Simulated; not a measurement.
Two members of one family (Series AgX(CO)), computed with an electronic-structure code in the gas phase; def2 core potentials for Ag, no spin–orbit coupling. The two geometries come from different levels. Binding counts from free atoms in the multiplicity of their measured ground term, without zero-point energy. Names give formal oxidation states. A dash marks a value that wasn't run or was left out as unsound. The structures are stationary points that may keep the symmetry of their start. Remarks come from the PBE and PBE0 runs and from stability tests at other levels; not every state was tested. A HOMO above zero means that the electron is unbound at that level and held by the basis, or that self-interaction error raises the level; the energy of removing that electron tells which.

First: Ag(CO)Cl (singlet, charge 0, PBE-D4/def2-TZVP geometry).

Cartesian coordinates in Å:
```
Ag 0.2658 -0.6465 -0.0324
C -0.4727 1.1627 0.0530
O -0.9050 2.2153 0.1047
Cl 1.1119 -2.7315 -0.1253
```

| level | HOMO (eV) | LUMO (eV) | gap (eV) | vertical EA (eV) | binding per atom (eV) |
| --- | --- | --- | --- | --- | --- |
| PBE-D4/def2-TZVP | -6.62 | -3.59 | 3.02 | – | 4.10 |
| revPBE-D4/def2-TZVP | -6.53 | -3.49 | 3.04 | – | 3.93 |
| r2SCAN-D4/def2-TZVPD | -6.90 | -3.49 | 3.41 | 0.62 | 3.95 |
| PBE0-D4/def2-SVP | -7.53 | -2.65 | 4.88 | – | 3.88 |
| PBE0-D4/def2-TZVPD | -7.78 | -2.73 | 5.05 | 0.64 | 3.86 |

Metal–donor distances: 1 × C 1.96 Å, 1 × Cl 2.25 Å. Remarks: HOMO above zero (-1 doublet).

Second: Ag(CO)H (singlet, charge 0, PBE0-D4/def2-TZVP geometry).

```xyz
4

Ag   -0.1233    0.5507   -0.6979
C     0.1578   -0.7098    0.8979
O     0.3136   -1.3958    1.7702
H    -0.3480    1.5548   -1.9703
```

Question: What does the change do? Estimate second minus first.

Answer: 
```json
{"level": "PBE-D4/def2-TZVP", "Δ HOMO (eV)": "0.76", "Δ LUMO (eV)": "0.31", "Δ gap (eV)": "-0.45", "Δ vertical EA (eV)": "–", "Δ binding per atom (eV)": "-0.32"}
{"level": "revPBE-D4/def2-TZVP", "Δ HOMO (eV)": "0.76", "Δ LUMO (eV)": "0.31", "Δ gap (eV)": "-0.46", "Δ vertical EA (eV)": "–", "Δ binding per atom (eV)": "-0.29"}
{"level": "r2SCAN-D4/def2-TZVPD", "Δ HOMO (eV)": "0.86", "Δ LUMO (eV)": "0.37", "Δ gap (eV)": "-0.49", "Δ vertical EA (eV)": "-0.35", "Δ binding per atom (eV)": "-0.31"}
{"level": "PBE0-D4/def2-SVP", "Δ HOMO (eV)": "0.85", "Δ LUMO (eV)": "0.35", "Δ gap (eV)": "-0.50", "Δ vertical EA (eV)": "–", "Δ binding per atom (eV)": "-0.31"}
{"level": "PBE0-D4/def2-TZVPD", "Δ HOMO (eV)": "1.00", "Δ LUMO (eV)": "0.44", "Δ gap (eV)": "-0.57", "Δ vertical EA (eV)": "-0.41", "Δ binding per atom (eV)": "-0.30"}
```

Metal–donor distances: 1 × C 2.05 Å, 1 × H 1.64 Å. Remarks: HOMO above zero (-1 doublet).

Time and hardware: 22 timed runs behind this (inputs of 4 atoms) took 0.4 to 49 s of wall time each (median 1.6 s), on 4 threads of Arm Neoverse V1. For example: PBE0-D4/def2-SVP single point (2 runs), 0.4 to 0.85 s each; revPBE-D4/def2-TZVP single point (2 runs), 0.65 to 1 s each; PBE-D4/def2-TZVP relaxation, 3.3 s; PBE-D4/def2-TZVP single point (6 runs), 0.55 to 10 s each; PBE0-D4/def2-TZVP relaxation, 9.5 s; r2SCAN-D4/def2-TZVPD single point (4 runs), 1.4 to 49 s each. Launch command: `dft run in.yaml --threads 4 --pin off --events-out ev --progress --plain --max-ram 3916MiB`. Each time covers all that its run computed. The hosts were shared, so the times are rough. The program was a development build.
